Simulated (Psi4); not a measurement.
acetic acid (C₂H₄O₂), singlet, at a GFN2-xTB geometry, with bond 7-5 at 1.3 times its length.

The Psi4 input:
```
memory 2 GB

molecule {
0 1
C    -0.00315599    0.15499744    0.00211695
O     0.17039265    1.34242476    0.01690963
O    -1.22753391   -0.39207402    0.00355055
H    -1.90744240    0.29943580    0.01779441
C     1.07040744   -0.89412184   -0.01979608
H     2.04770176   -0.42261924   -0.02046975
H     0.93080730   -1.72638675    1.11400971
H     0.95033928   -1.51055050   -0.90729357
}

set {
  basis def2-svp
}

energy('svwn')
print_variables()
```

Problem. What dipole moment does SVWN/def2-SVP (Psi4) give?

Solution. 1.64 D

Problem. Predict the number of basis functions from SVWN/def2-SVP.

Solution. 76
